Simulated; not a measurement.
Input (RI-MP2/cc-pVTZ): A basis named .json is the Basis Set Exchange file of that set.

Input:
```yaml
crystal:
  periodic: [false, false, false]
  atoms:
    - {symbol: C, position_ang: [1.54950262, 0.03541386, -0.03666936]}
    - {symbol: C, position_ang: [0.07274314, 0.11773600, 0.06451624]}
    - {symbol: C, position_ang: [-0.96170164, 0.80437000, 0.49431824]}
    - {symbol: C, position_ang: [-1.13702037, -0.61306389, -0.30810985]}
    - {symbol: H, position_ang: [1.94832719, -0.87013057, 0.44491615]}
    - {symbol: H, position_ang: [1.89228484, 0.00110116, -1.08181019]}
    - {symbol: H, position_ang: [2.02253847, 0.90412733, 0.44170104]}
    - {symbol: H, position_ang: [-1.47315837, -1.50156545, 0.24513677]}
    - {symbol: H, position_ang: [-1.53113469, -0.60026836, -1.33427542]}
basis:
  gaussian:
    orbitals: cc-pVTZ
    fitting: {mean_field: def2-universal-jkfit, correlation: cc-pVTZ-RIFIT.json}
total_charge: -1
magnetization: {spin_polarized: false}
correlation: {method: mp2, electrons: outside_noble_gas}
```

Output:

```
WARN dft: RAYON_NUM_THREADS=4 ignored (pool sized by the plan → 4); use --threads N
Functional definition: HF
integrals: 0.13 GiB planned
390 factors; integrals over basis functions are off by at most 9.4e-1 eV
mean field: 0.36 GiB planned
mean field evaluation 1: about -4195.7830 eV, gradient 2.6e1 eV
mean field evaluation 2: about -4197.6771 eV, gradient 1.3e1 eV
mean field evaluation 4: about -4198.1173 eV, gradient 9.4e-1 eV
mean field evaluation 8: about -4198.1223 eV, gradient 1.0e-6 eV
mean field -4198.12233710 eV, -154.2781502990 hartree, gradient 1.0e-6 eV, S^2 0.000000; 0 other end points of the search recorded, 0 dependent functions left out
4 core orbitals not correlated
474 factors; their error is unknown
reference -4198.12233710 eV, -154.2781502990 hartree; 11, 11 occupied and 175, 175 virtual orbitals, 474 factors
second order -18.22690127 eV of doubles, -0.00000000 eV of singles
Total energy: -4216.34923838 eV, -154.9479765662 hartree
```
